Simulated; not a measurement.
A set of 12 reactions (redistribution), with CCSD(T)/CBS values in kJ/mol:

```
                                                                                 reaction      ΔE
                                                `CCOBS` + `CSB(F)F` → `CSBS` + `CCOB(F)F`   -23.0
               `[OH][Al]([OH])[OH]` + `ClC[SiH2]Cl` → `[OH][Al]([OH])[Cl]` + `O[SiH2]CCl`   -20.5
      `[SiH3]O[Si]1(Cl)CO1` + `CO[Si](C)(O)Br` → `CO[Si]1(Cl)CO1` + `C[Si](O)(Br)O[SiH3]`    -1.4
                   `[SiH3]N[SiH3]` + `CC#C[S][GeH3]` → `CC#CS[SiH3]` + `[SiH3][NH][GeH3]`    35.6
`[NH2][GaH][OH]` + `[OH][Ga]([F])[O][SiH3]` → `[NH2][GaH][O][SiH3]` + `[OH][Ga]([OH])[F]`    -6.8
            `[NH2][Ga]([NH2])[SH]` + `OB(O)[SiH2]F` → `[NH2][Ga]([SH])[SiH2]F` + `NB(O)O`   -96.0
        `C[SiH](S)[SeH]` + `[CH3][In]([NH2])[Cl]` → `[CH3][In]([Cl])[SeH]` + `C[SiH](N)S`   -89.0
    `CO[SiH](F)S` + `C[O][Sn]([OH])([Cl])[Cl]` → `CO[Si](F)(S)Cl` + `C[O][SnH]([OH])[Cl]`   -21.4
                              `COB(F)S` + `CO[SiH2][SnH3]` → `COB(S)OC` + `F[SiH2][SnH3]`   -28.9
                    `C[SiH](O)C=O` + `C[O][Mg][NH2]` → `CO[SiH](O)C=O` + `[CH3][Mg][NH2]`    23.3
`[CH3][Sc]([CH3])[Cl]` + `[OH][In]([F])[F]` → `[CH3][Sc]([F])[Cl]` + `[CH3][In]([OH])[F]`  -200.2
               `[SiH3]O[Si]O[SiH3]` + `[SiH3]OBS` → `[SiH]O[SiH3]` + `[SiH3]OB(S)O[SiH3]`    58.5
```

Calculated with an electronic-structure code (gas phase, PBE0-D4/def2-TZVP geometries, no zero-point term in ΔE). CCSD(T)/CBS adds triple-zeta CCSD(T) − MP2 to the extrapolated MP2 energy (def2 sets, frozen cores). This one scheme is used for every species. DFT in def2-TZVPP. B3LYP here is the variant with VWN-RPA as its local correlation; programs differ in this. def2 core potentials past Kr. For Br, Ga, Ge, In, Mg, Sc, Se, Sn outer-core shells are correlated without core-valence functions, which leaves a few kJ/mol of doubt a bond. Scalar relativity is left out up to krypton. Each species was taken in one conformer, which may not be the lowest.

Problem. Give the mean, mean absolute and largest difference (level minus CCSD(T)/CBS, kJ/mol) for: PBE-D4, r2SCAN-D4, B3LYP-D4, ωB97X-V, ωB97M-V, B2PLYP, r2SCAN, B3LYP, HF/def2-TZVPP, SCS-MP2/def2-TZVPP, CCSD/def2-TZVPP, CCSD(T)/def2-TZVPP, MP2/CBS(def2), CCSD/CBS(def2). (Estimate.)

Solution. The program gave:
```csv
level,mean,mean absolute,largest
PBE-D4,-0.6,3.0,-7.6
r2SCAN-D4,-1.3,3.6,-8.8
B3LYP-D4,-1.5,3.2,-9.1
ωB97X-V,-0.7,2.0,-4.3
ωB97M-V,-1.8,3.0,-6.9
B2PLYP,-0.6,2.9,-9.7
r2SCAN,-1.2,3.7,-8.8
B3LYP,-0.5,4.0,-9.2
HF/def2-TZVPP,-2.0,5.7,-22.8
SCS-MP2/def2-TZVPP,-0.3,1.7,-9.5
CCSD/def2-TZVPP,-1.7,2.2,-7.9
CCSD(T)/def2-TZVPP,-1.4,1.9,-8.8
MP2/CBS(def2),0.4,2.1,6.3
CCSD/CBS(def2),-0.3,0.9,-3.1
```

The largest T1 diagnostic in the set is 0.018, for `[OH][In]([F])[F]` (customary mark 0.02).

CCSD(T)/CBS is a level of theory with its own doubt, and the functionals carry their triple-zeta basis error, so these figures describe this set and don't rank the functionals.

Wall-clock times of runs on species here (5 to 13 atoms): PBE-D4/def2-TZVPP single point (48 runs), 1.1 to 17 s each on 2 to 4 threads, plus one NVIDIA H100 GPU for 6 of the runs; r2SCAN-D4/def2-TZVPP single point (48 runs), 1.8 to 18 s each on 2 to 4 threads, plus one NVIDIA H100 GPU for 6 of the runs; wB97M-V/def2-TZVPP single point (48 runs), 2.7 to 26 s each on 2 to 4 threads, plus one NVIDIA H100 GPU for 6 of the runs; PBE0-D4/def2-TZVP vibrational analysis (31 runs), 29 s to 4.2 min each on 2 to 4 threads, plus one NVIDIA H100 GPU for one of the runs. They ran on various AMD EPYC, Arm Neoverse and Intel Xeon processors (where recorded). Some hosts and some GPUs were shared, so the times are rough. The program was a development build.
